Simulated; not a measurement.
Tl0.25-, configuration [Hg] 6p(up 0.75, down 0.5) (fractional occupations, a model configuration). Method: scalar-relativistic Kohn-Sham, PBEsol, spin-polarised, spherical densities, finite nucleus; Fermi nuclear charge, rms radius 5.4759 fm; computed with a radial shooting solver on a logarithmic mesh with Libxc functionals.

Normalised radial functions P(r) = r R(r), r in bohr:

```
   r/bohr * 6s up, o 6p up (the largest magnitude, 0.721, reaches the edge; | marks zero, & curves that meet)
 0.001622                             o *
 0.001903                             o *
 0.002233                             o *
 0.002621                             o *
 0.003076                             o *
 0.003581                             o *
 0.004202                             o  *
 0.004931                             o  *
 0.005787                             o  *
 0.006791                             o  *
 0.007969                             |o *
 0.009352                             |o *
  0.01097                             |o*
  0.01288                             |o*
  0.01511                             |&
  0.01774                             * o
  0.02081                            *| o
  0.02442                           * | o
  0.02866                          *  | o
  0.03363                          *  | o
  0.03947                         *   | o
  0.04632                         *   | o
  0.05436                         *   | o
  0.06379                           * |o
  0.07485                             &
  0.08784                           o | *
   0.1023                          o  |   *
     0.12                          o  |     *
   0.1408                          o  |     *
   0.1653                           o |   *
   0.1939                            o*
   0.2276                         *   | o
   0.2671                      *      |   o
   0.3134                     *       |    o
   0.3678                       *     |   o
   0.4316                            *| o
   0.5065                            o|    *
   0.5944                        o    |          *
   0.6975                      o      |            *
   0.8186                     o       |          *
   0.9606                       o     |    *
    1.127                         *o  |
    1.323               *             | o
    1.552        *                    |       o
    1.822   *                         |            o
    2.138  *                          |                o
    2.509    *                        |                  o
    2.921        *                    |                   o
    3.427             *               |                  o
    4.022                  *          |                 o
     4.72                      *      |              o
    5.539                         *   |           o
      6.5                           * |        o
    7.628                            *|      o
    8.951                             *   o
     10.5                             *  o
    12.33                             *o
    14.47                             *o
```

6s up: eigenvalue -8.228 eV, 5 radial nodes at r = 0.0191, 0.0767, 0.198, 0.446, 1.05 bohr, <r> = 2.50 bohr, 90 % of the charge inside 3.72 bohr. 6p up: eigenvalue -1.239 eV, 4 radial nodes at r = 0.0703, 0.202, 0.483, 1.23 bohr, <r> = 4.04 bohr, 90 % of the charge inside 6.44 bohr.

Run time: the calculation behind this took 0.4 s of wall time on one thread (processor not recorded).
